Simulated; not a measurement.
Bk4+, 93 electrons, occupied as [Rn] 5f7. All-electron calculation, Dirac Kohn-Sham, PBEsol, spin-unpolarised, spherical densities, point nucleus; open shells are shared between the two j in proportion to 2j + 1. Program: a radial shooting solver on a logarithmic mesh with Libxc functionals.

Unscreened Slater integrals over Kohn-Sham orbitals (eV). Large and small components are both included. Empty in this configuration: 6d3/2.

| integral | value |
|---|---|
| F0(5f7/2,5f7/2) | 21.900 |
| F2(5f7/2,5f7/2) | 10.956 |
| F4(5f7/2,5f7/2) | 7.1724 |
| F6(5f7/2,5f7/2) | 5.2719 |
| F0(5f7/2,5f5/2) | 22.148 |
| F2(5f7/2,5f5/2) | 11.080 |
| F4(5f7/2,5f5/2) | 7.2565 |
| G2(5f7/2,5f5/2) | 11.064 |
| G4(5f7/2,5f5/2) | 7.2479 |
| G6(5f7/2,5f5/2) | 5.3288 |
| F0(5f7/2,6p3/2) | 17.026 |
| F2(5f7/2,6p3/2) | 7.4286 |
| G2(5f7/2,6p3/2) | 4.5850 |
| G4(5f7/2,6p3/2) | 3.4531 |
| F0(5f7/2,6p1/2) | 18.795 |
| G4(5f7/2,6p1/2) | 4.6928 |
| F0(5f7/2,6d3/2) | 13.879 |
| F2(5f7/2,6d3/2) | 4.9510 |
| G3(5f7/2,6d3/2) | 2.1429 |
| G5(5f7/2,6d3/2) | 1.6434 |
| F0(5f5/2,5f5/2) | 22.406 |
| F2(5f5/2,5f5/2) | 11.217 |
| F4(5f5/2,5f5/2) | 7.3505 |
| F0(5f5/2,6p3/2) | 17.126 |
| F2(5f5/2,6p3/2) | 7.3574 |
| G2(5f5/2,6p3/2) | 4.3983 |
| G4(5f5/2,6p3/2) | 3.3343 |
| F0(5f5/2,6p1/2) | 18.933 |
| G2(5f5/2,6p1/2) | 6.2483 |
| F0(5f5/2,6d3/2) | 13.931 |
| F2(5f5/2,6d3/2) | 4.8628 |
| G1(5f5/2,6d3/2) | 2.5628 |
| G3(5f5/2,6d3/2) | 2.0333 |
| F0(6p3/2,6p3/2) | 14.959 |
| F2(6p3/2,6p3/2) | 8.2413 |
| F0(6p3/2,6p1/2) | 15.905 |
| G2(6p3/2,6p1/2) | 8.1268 |
| F0(6p3/2,6d3/2) | 12.830 |
| F2(6p3/2,6d3/2) | 6.6018 |
| G1(6p3/2,6d3/2) | 7.7808 |
| G3(6p3/2,6d3/2) | 4.9148 |
| F0(6p1/2,6p1/2) | 17.167 |
| F0(6p1/2,6d3/2) | 13.328 |
| G1(6p1/2,6d3/2) | 6.1859 |
| F0(6d3/2,6d3/2) | 11.518 |
| F2(6d3/2,6d3/2) | 6.2750 |

Cost: the run behind this took 0.28 s of wall time on one thread (processor not recorded).
